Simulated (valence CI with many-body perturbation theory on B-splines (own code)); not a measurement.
# E1 line list for Db⁷³⁺

Level of theory: valence CI with perturbative core correlation (CI+MBPT): four valence electrons over a frozen Dirac-Fock core [Ar] 3d10, radial functions for each j: 11 s, 11 p, 10 d, 8 f, 5 g, 2 h, with the one-electron correlation potential Σ1 (screened to all orders), the two-electron term Σ2, the three-electron term Σ3, Breit, model QED; selected single and double excitations, second order for the rest, scaled by the run's own slope (own B-spline code, finite nucleus).

The last digits are not significant, and no measured levels were compared; by estimate large intervals hold to a few tenths of a per cent, small ones and those within an open d or f shell to about a per cent. Among the levels kept, up to 610 cm⁻¹ of a level comes from second order outside the variational space, and about a tenth of that is noise between levels of different J, which matters for small intervals.

Lines 51 to 100 of 577 in falling wavelength, among levels below 18796 × 10³ cm⁻¹, chosen from the strongest by gf and those to the six lowest levels. Wavelengths and rates use the calculated energies. Electric multipoles are in the length gauge, E1 and E2 with the static RPA response of the core. Weak lines are less certain than strong ones. Lines between different terms over intervals too small for the method are left out, as are lines whose strength nearly cancels. Where a level lies close to another of its J and parity, the split of strength between their lines is uncertain. The highest levels of a list are the least certain.

Levels are named by their leading jj configuration (3d3/2^4 stands for four electrons in 3d with j = 3/2), which in mixed levels can hold well under half, so a name can repeat and another be missing. Letters in brackets count levels of one name in rising energy.

| λ vac (nm) | Upper | Lower | A (s⁻¹) | S (a.u.) with core polarisation | S without |
| --- | --- | --- | --- | --- | --- |
| 6.381 | (4s 4p1/2^2 4f7/2) J=3 | (4s^2 4p1/2 4f7/2) J=4 | 8.75e+10 | 7.86e-02 | 8.24e-02 |
| 6.362 | (4s 4p1/2 4d5/2^2) J=3 [b] | (4s^2 4d5/2^2) J=4 | 6.65e+10 | 5.92e-02 | 6.21e-02 |
| 6.360 | (4s 4p1/2^2 4f7/2) J=3 | (4s^2 4p1/2 4f7/2) J=3 | 2.67e+10 | 2.37e-02 | 2.49e-02 |
| 6.349 | (4s 4p1/2^2 4f5/2) J=3 | (4s^2 4p1/2 4f5/2) J=3 | 5.26e+10 | 4.65e-02 | 4.88e-02 |
| 6.313 | (4s 4p1/2 4p3/2 4f7/2) J=3 [d] | (4s^2 4p3/2 4f7/2) J=2 | 7.54e+10 | 6.55e-02 | 6.86e-02 |
| 6.306 | (4p1/2^2 4p3/2 4d5/2) J=1 | (4s 4p1/2 4p3/2 4d5/2) J=2 [c] | 9.82e+10 | 3.65e-02 | 3.83e-02 |
| 6.282 | (4p1/2^2 4p3/2 4d5/2) J=2 | (4s 4p1/2 4p3/2 4d5/2) J=2 [b] | 6.06e+10 | 3.71e-02 | 3.90e-02 |
| 6.265 | (4s 4p1/2^2 4d5/2) J=2 | (4s^2 4p1/2 4d5/2) J=3 | 9.40e+10 | 5.70e-02 | 5.98e-02 |
| 6.262 | (4s 4p1/2^2 4d3/2) J=2 | (4s^2 4p1/2 4d3/2) J=2 | 6.27e+10 | 3.80e-02 | 3.99e-02 |
| 6.238 | (4p1/2^2 4p3/2 4d5/2) J=1 | (4s 4p1/2 4p3/2 4d5/2) J=1 [c] | 6.73e+10 | 2.42e-02 | 2.54e-02 |
| 6.233 | (4s 4p1/2 4p3/2 4f7/2) J=4 [c] | (4s^2 4p3/2 4f7/2) J=4 | 3.39e+10 | 3.65e-02 | 3.82e-02 |
| 6.226 | (4s 4p1/2 4d3/2 4d5/2) J=3 [d] | (4s^2 4d3/2 4d5/2) J=4 | 4.05e+10 | 3.38e-02 | 3.54e-02 |
| 6.225 | (4s 4p1/2 4p3/2 4d5/2) J=3 [d] | (4s^2 4p3/2 4d5/2) J=3 | 5.50e+10 | 4.58e-02 | 4.81e-02 |
| 6.209 | (4s 4p1/2 4p3/2 4f7/2) J=3 [c] | (4s^2 4p3/2 4f7/2) J=4 | 6.91e+10 | 5.71e-02 | 5.99e-02 |
| 6.206 | (4p1/2^2 4d3/2^2) J=2 | (4s 4p1/2 4d3/2^2) J=3 | 1.16e+11 | 6.87e-02 | 7.22e-02 |
| 6.179 | (4s 4p1/2 4p3/2 4f7/2) J=4 [c] | (4s^2 4p3/2 4f7/2) J=3 | 2.97e+10 | 3.11e-02 | 3.25e-02 |
| 6.171 | (4s 4p1/2 4p3/2 4d5/2) J=4 [b] | (4s^2 4p3/2 4d5/2) J=4 | 3.28e+10 | 3.43e-02 | 3.60e-02 |
| 6.154 | (4s 4p1/2 4p3/2 4f7/2) J=5 [c] | (4s^2 4p3/2 4f7/2) J=5 | 5.64e+10 | 7.14e-02 | 7.49e-02 |
| 6.138 | (4s 4p1/2 4p3/2 4d5/2) J=2 [d] | (4s^2 4p3/2 4d5/2) J=3 | 7.27e+10 | 4.15e-02 | 4.36e-02 |
| 6.113 | (4s 4p1/2 4p3/2 4f5/2) J=3 [d] | (4s^2 4p3/2 4f5/2) J=4 | 7.01e+10 | 5.53e-02 | 5.81e-02 |
| 6.109 | (4s 4p1/2 4p3/2 4f5/2) J=2 [c] | (4s^2 4p3/2 4f5/2) J=3 | 4.45e+10 | 2.51e-02 | 2.63e-02 |
| 6.096 | (4s 4p1/2 4p3/2 4f7/2) J=4 [d] | (4s^2 4p3/2 4f7/2) J=5 | 6.46e+10 | 6.50e-02 | 6.82e-02 |
| 6.095 | (4p1/2^2 4p3/2 4d5/2) J=2 | (4s 4p1/2 4p3/2 4d5/2) J=3 [b] | 7.53e+10 | 4.21e-02 | 4.42e-02 |
| 6.092 | (4p1/2^2 4p3/2 4d5/2) J=3 | (4s 4p1/2 4p3/2 4d5/2) J=4 [c] | 6.60e+10 | 5.16e-02 | 5.42e-02 |
| 6.042 | (4s 4p1/2^2 4p3/2) J=1 | (4s^2 4p1/2 4p3/2) J=2 | 1.16e+11 | 3.77e-02 | 3.96e-02 |
| 6.001 | (4s 4p1/2 4p3/2^2) J=2 [b] | (4s^2 4p3/2^2) J=2 | 6.64e+10 | 3.54e-02 | 3.72e-02 |
| 5.965 | (4s 4p1/2 4p3/2 4d5/2) J=3 [c] | (4s^2 4p3/2 4d5/2) J=4 | 7.28e+10 | 5.34e-02 | 5.61e-02 |
| 5.893 | (4p1/2^2 4p3/2 4d5/2) J=2 | (4s 4p1/2 4p3/2 4d5/2) J=3 [a] | 4.99e+10 | 2.52e-02 | 2.65e-02 |
| 5.878 | (4s 4p1/2 4p3/2 4d5/2) J=4 [c] | (4s^2 4p3/2 4d5/2) J=4 | 3.09e+10 | 2.79e-02 | 2.92e-02 |
| 5.868 | (4p1/2^2 4p3/2^2) J=2 | (4s 4p1/2 4p3/2^2) J=3 | 1.32e+11 | 6.60e-02 | 6.93e-02 |
| 5.857 | (4s 4p1/2 4p3/2 4d3/2) J=2 [d] | (4s^2 4p3/2 4d3/2) J=3 | 8.13e+10 | 4.03e-02 | 4.23e-02 |
| 5.856 | (4p1/2^2 4p3/2 4d5/2) J=4 | (4s 4p1/2 4p3/2 4d5/2) J=5 | 1.33e+11 | 1.19e-01 | 1.25e-01 |
| 5.855 | (4s 4p1/2^2 4p3/2) J=1 | (4s^2 4p1/2 4p3/2) J=1 | 3.48e+10 | 1.03e-02 | 1.08e-02 |
| 5.806 | (4p1/2^2 4p3/2 4d5/2) J=3 | (4s 4p1/2 4p3/2 4d5/2) J=4 [b] | 5.81e+10 | 3.93e-02 | 4.12e-02 |
| 5.787 | (4p1/2^2 4p3/2 4d3/2) J=3 | (4s 4p1/2 4p3/2 4d3/2) J=4 | 1.54e+11 | 1.03e-01 | 1.08e-01 |
| 5.753 | (4p1/2^2 4d3/2^2) J=2 | (4s 4p1/2 4d3/2^2) J=2 [a] | 5.34e+10 | 2.51e-02 | 2.63e-02 |
| 5.720 | (4p1/2^2 4p3/2 4d3/2) J=2 | (4s 4p1/2 4p3/2 4d3/2) J=3 [a] | 1.04e+11 | 4.79e-02 | 5.03e-02 |
| 5.417 | (4p1/2^2 4p3/2 4d5/2) J=4 | (4s 4p1/2 4p3/2 4d5/2) J=4 [a] | 5.30e+10 | 3.74e-02 | 3.92e-02 |
| 5.351 | (4p1/2^2 4p3/2 4d3/2) J=1 | (4s 4p1/2 4p3/2 4d3/2) J=2 [a] | 9.95e+10 | 2.26e-02 | 2.37e-02 |
| 5.030 | (4s 4p1/2^2 4d3/2) J=1 | (4s 4p1/2^2 4p3/2) J=1 | 6.36e+10 | 1.20e-02 | 1.25e-02 |
| 4.892 | (4s 4p1/2^2 4d3/2) J=2 | (4s 4p1/2^2 4p3/2) J=1 | 1.30e+10 | 3.75e-03 | 3.93e-03 |
| 4.847 | (4p1/2^2 4d3/2^2) J=2 | (4p1/2^2 4p3/2 4d3/2) J=3 | 6.38e+10 | 1.79e-02 | 1.87e-02 |
| 4.791 | (4p1/2^2 4p3/2 4d3/2) J=2 | (4p1/2^2 4p3/2^2) J=2 | 6.74e+10 | 1.83e-02 | 1.91e-02 |
| 4.757 | (4s^2 4p1/2 4d3/2) J=2 | (4s^2 4p1/2 4p3/2) J=2 | 5.68e+10 | 1.51e-02 | 1.57e-02 |
| 4.734 | (4s 4p1/2 4d3/2 4d5/2) J=4 [b] | (4s 4p1/2 4p3/2 4d5/2) J=4 [b] | 5.62e+10 | 2.65e-02 | 2.76e-02 |
| 4.640 | (4s^2 4p1/2 4d3/2) J=2 | (4s^2 4p1/2 4p3/2) J=1 | 3.71e+09 | 9.14e-04 | 9.49e-04 |
| 4.604 | (4s 4p1/2^2 4d3/2) J=1 | (4s 4p1/2^2 4p3/2) J=2 | 1.87e+10 | 2.70e-03 | 2.82e-03 |
| 4.488 | (4s 4p1/2^2 4d3/2) J=2 | (4s 4p1/2^2 4p3/2) J=2 | 6.84e+10 | 1.53e-02 | 1.59e-02 |
| 4.473 | (4s 4p1/2 4d3/2 4d5/2) J=5 | (4s 4p1/2 4p3/2 4d5/2) J=5 | 7.67e+10 | 3.73e-02 | 3.88e-02 |
| 4.361 | (4s^2 4d3/2 4f5/2) J=4 | (4s^2 4d3/2 4d5/2) J=4 | 4.45e+10 | 1.64e-02 | 1.70e-02 |

The calculation behind this took 2.5 min of wall time on one thread of Arm Neoverse V1. The host was shared with other jobs.
